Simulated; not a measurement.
CH$_{7}$ClSi$_{3}$ (`C[Si]1(Cl)[SiH2][SiH2]1`). Total charge 0; spin multiplicity 1. The geometry is a stationary point of PBE0-D4/def2-TZVP.

```xyz
12

C    -2.024    0.165   -0.303
Si   -0.211    0.066   -0.717
Cl    0.094    0.186   -2.755
Si    1.237   -1.304    0.480
Si    1.415    1.038    0.630
H    -2.443    1.113   -0.647
H    -2.568   -0.656   -0.774
H    -2.157    0.097    0.780
H     0.710   -2.051    1.652
H     2.322   -2.033   -0.223
H     1.028    1.716    1.894
H     2.597    1.663   -0.017
```

Task: What is the dipole moment at r2SCAN/def2-TZVPP? (An estimate is asked.)

Result: the program gave: 1.67 D, with components (-1.15, 0.00, 1.21) D in this frame, pointing from negative to positive charge.

Task: And with PBE, B3LYP, ωB97M-V? (An estimate is asked.)

Result: Computed: PBE 1.62 D, B3LYP 1.65 D, ωB97M-V 1.64 D.

Task: Give the Mulliken charges with r2SCAN, ωB97M-V, PBE in def2-TZVPP. (Best estimate.)

Result: the program gave:
```json
{"atom": "C1", "r2SCAN": "-0.28", "ωB97M-V": "-0.40", "PBE": "-0.34"}
{"atom": "Si2", "r2SCAN": "0.32", "ωB97M-V": "0.26", "PBE": "0.29"}
{"atom": "Cl3", "r2SCAN": "-0.24", "ωB97M-V": "-0.20", "PBE": "-0.21"}
{"atom": "Si4", "r2SCAN": "0.08", "ωB97M-V": "-0.01", "PBE": "0.03"}
{"atom": "Si5", "r2SCAN": "0.08", "ωB97M-V": "-0.01", "PBE": "0.03"}
{"atom": "H6", "r2SCAN": "0.09", "ωB97M-V": "0.13", "PBE": "0.12"}
{"atom": "H7", "r2SCAN": "0.09", "ωB97M-V": "0.13", "PBE": "0.12"}
{"atom": "H8", "r2SCAN": "0.08", "ωB97M-V": "0.12", "PBE": "0.11"}
{"atom": "H9", "r2SCAN": "-0.06", "ωB97M-V": "-0.01", "PBE": "-0.04"}
{"atom": "H10", "r2SCAN": "-0.05", "ωB97M-V": "0.00", "PBE": "-0.03"}
{"atom": "H11", "r2SCAN": "-0.06", "ωB97M-V": "-0.01", "PBE": "-0.04"}
{"atom": "H12", "r2SCAN": "-0.05", "ωB97M-V": "0.00", "PBE": "-0.03"}
```

B3LYP here is the variant with VWN-RPA as its local correlation; programs differ in this.

Wall-clock times of runs on this molecule (12 atoms): PBE0-D4/def2-TZVPP single point, 2.2 s; wB97M-V/def2-TZVPP single point, 7 s; PBE0-D4/def2-TZVP relaxation, 12 s. They ran on 4 threads of AMD EPYC 9R45. The hosts were shared with other jobs. The program was a development build.
